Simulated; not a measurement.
Species: the francium ion Fr70+. Configuration: [Ne] 3s2 3p5.

Method: Dirac Kohn-Sham, PBEsol, spin-unpolarised, spherical densities, point nucleus; open shells fill j = l - 1/2 first; computed with a radial shooting solver on a logarithmic mesh with Libxc functionals.

Energy parts (eV):
part                       energy
total                  -501954.97
kinetic                 624703.13
electron-nucleus      -1167908.78
Hartree                  46983.88
exchange-correlation     -5733.20

Orbitals (lengths in bohr, moments of r in powers of bohr; <r^-3> diverges for s and p1/2; r(90%) holds 90 % of the orbital's charge):
orbital	occ.	eigenvalue (eV)	<1/r>	<r^-3>	r(90%)	<r>	small-component weight
1s1/2	2	-107168.9	111.6	-	0.0272	0.01479	1.12e-01
2s1/2	2	-24291.34	28.14	-	0.0958	0.06092	2.65e-02
2p1/2	2	-23657.53	27.99	-	0.0834	0.04966	2.65e-02
2p3/2	4	-20697.07	21.56	29470	0.0955	0.05895	2.30e-02
3s1/2	2	-9608.648	11.05	-	0.220	0.1499	1.03e-02
3p1/2	2	-9370.908	10.95	-	0.210	0.1401	1.02e-02
3p3/2	3	-8584.911	9.192	8462	0.229	0.1542	9.25e-03
3d3/2	0	-8279.200	9.049	1538	0.201	0.1314	9.01e-03
3d5/2	0	-8103.373	8.675	1223	0.206	0.1357	8.78e-03
4s1/2	0	-5058.019	5.710	-	0.400	0.2830	5.27e-03
4p1/2	0	-4955.420	5.660	-	0.394	0.2750	5.21e-03
4p3/2	0	-4648.497	4.975	3412	0.419	0.2941	4.86e-03
4f5/2	0	-4344.023	4.666	160.6	0.354	0.2428	4.49e-03
4f7/2	0	-4315.458	4.605	151.7	0.356	0.2455	4.46e-03

The highest occupied level is 3p3/2 at -8584.9 eV. Summed over all electrons, <r^2> = 0.2127 bohr^2, which gives a Langevin (diamagnetic) susceptibility term of -0.168 x 10^-6 cm^3/mol. For comparison, the ionisation energy in NIST's Atomic Spectra Database is 8640 eV (theoretical). In exact Kohn-Sham theory the highest level is minus the ionisation energy, but local and semilocal functionals leave it too shallow, through self-interaction and a potential that decays too fast; potentials with the right tail come closer. The density falls to 0.001 e/bohr^3 at r = 0.48 bohr.

Beside tabulated values, note that spin-unpolarised runs miss the spin-polarisation part of the exchange energy of open shells.

The calculation behind this took 0.07 s (wall time) on one thread (processor not recorded).
